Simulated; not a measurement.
Polarisabilities and homonuclear dispersion coefficients (atomic units). Code: a radial shooting solver on a logarithmic mesh with Libxc functionals. Model: scalar-relativistic Kohn-Sham, LB94 model potential, spin-polarised, spherical densities, finite nucleus; open shells are filled with parallel spins first (spin-orbit coupling, left out, can overturn this in heavy ions); Fermi nuclear charge, rms radius of each element as measured or else 0.836 A^(1/3) + 0.57 fm. Response by self-consistent Sternheimer equations with the Hartree and adiabatic LDA kernel, the relativistic mass of each level held fixed and spin-orbit coupling left out. For heavy and open-shell atoms this level of theory can miss by tens of per cent. "Uncoupled" leaves out the induced potential. Quadrupole and octupole values are given only where no p, d or f shell is open.

[
 {"species": "Th+", "configuration": "[Rn] 6d1 7s2", "alpha1 (bohr^3)": "72.87", "alpha1, uncoupled": "126.4", "alpha2 (bohr^5)": "-", "alpha3 (bohr^7)": "-", "C6": "985.7", "C8": "-", "recommended alpha1": "-"},
 {"species": "P", "configuration": "[Ne] 3s2 3p3", "alpha1 (bohr^3)": "27.58", "alpha1, uncoupled": "41.11", "alpha2 (bohr^5)": "-", "alpha3 (bohr^7)": "-", "C6": "205.6", "C8": "-", "recommended alpha1": "25 +/- 1"},
 {"species": "Lu", "configuration": "[Xe] 4f14 5d1 6s2", "alpha1 (bohr^3)": "87.91", "alpha1, uncoupled": "165.3", "alpha2 (bohr^5)": "-", "alpha3 (bohr^7)": "-", "C6": "1050", "C8": "-", "recommended alpha1": "137 +/- 7"},
 {"species": "Sc+", "configuration": "[Ar] 3d1 4s1", "alpha1 (bohr^3)": "45.54", "alpha1, uncoupled": "59.95", "alpha2 (bohr^5)": "-", "alpha3 (bohr^7)": "-", "C6": "274.3", "C8": "-", "recommended alpha1": "-"},
 {"species": "B", "configuration": "[He] 2s2 2p1", "alpha1 (bohr^3)": "21.11", "alpha1, uncoupled": "33.14", "alpha2 (bohr^5)": "-", "alpha3 (bohr^7)": "-", "C6": "98.70", "C8": "-", "recommended alpha1": "20.5 +/- 0.1"},
 {"species": "Si", "configuration": "[Ne] 3s2 3p2", "alpha1 (bohr^3)": "39.95", "alpha1, uncoupled": "58.95", "alpha2 (bohr^5)": "-", "alpha3 (bohr^7)": "-", "C6": "321.9", "C8": "-", "recommended alpha1": "37.3 +/- 0.7"},
 {"species": "Ra", "configuration": "[Rn] 7s2", "alpha1 (bohr^3)": "168.4", "alpha1, uncoupled": "284.9", "alpha2 (bohr^5)": "5078", "alpha3 (bohr^7)": "108500", "C6": "2903", "C8": "373700", "recommended alpha1": "246 +/- 4"},
 {"species": "Sc", "configuration": "[Ar] 3d1 4s2", "alpha1 (bohr^3)": "96.58", "alpha1, uncoupled": "177.1", "alpha2 (bohr^5)": "-", "alpha3 (bohr^7)": "-", "C6": "1075", "C8": "-", "recommended alpha1": "97 +/- 10"},
 {"species": "Db", "configuration": "[Rn] 5f14 6d3 7s2", "alpha1 (bohr^3)": "59.37", "alpha1, uncoupled": "117.6", "alpha2 (bohr^5)": "-", "alpha3 (bohr^7)": "-", "C6": "724.0", "C8": "-", "recommended alpha1": "42 +/- 4"}
]

Recommended values: Schwerdtfeger and Nagle, table of static dipole polarisabilities (2023 update), measured or computed.

Cost: 9 timed runs behind this took 0.27 to 2.7 s of wall time each (median 0.79 s), on one thread (processor not recorded).
